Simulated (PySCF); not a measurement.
S (SMILES [S-]), charge -1, doublet (in this run its highest filled SCF level lies above zero, so its values depend strongly on the basis, on diffuse functions most of all); SCAN/def2-SV(P) run with PySCF.

Starting point, a job that works:

Here is a job for PySCF.
```python
from pyscf import gto, scf, dft

mol = gto.M(
    atom='''
S     0.000000    0.000000    0.000000
''',
    basis='def2-sv(p)',
    charge=-1,
    spin=1,
    verbose=4,
)

mf = dft.UKS(mol)
mf.xc = 'scan'
mf.kernel()
mf.analyze()
```

It converges to -398.04813 Eh.

Edit:
```diff
     atom='''
-S     0.000000    0.000000    0.000000
+S     0.00000000    0.00000000    0.00000000
+S     0.00000000    0.00000000    0.00000000
 ''',
```

Question: What does the program do after this edit?

Answer: The line of atom 1 was pasted twice. The program stops before any SCF cycle: `RuntimeError: Ill geometry`.

Edit:
```diff
 mf = dft.UKS(mol)
-mf.xc = 'scan'
+mf0 = mf
+mf = mf0.density_fit(auxbasis='def2-universal-jkfit')
+mf0.xc = 'scan'
 mf.kernel()
```

Question: Predict the outcome of the edited job.

Answer: xc was set on the first object after density_fit() had made a second one, so the object that runs keeps PySCF's default functional, LDA (`LDA,VWN`), and SCAN is never used. For this open-shell ion the LDA run, whose highest filled and lowest empty β levels are nearly degenerate (0.1291 and 0.1296 Eh), doesn't converge in 50 cycles: `SCF not converged.`.
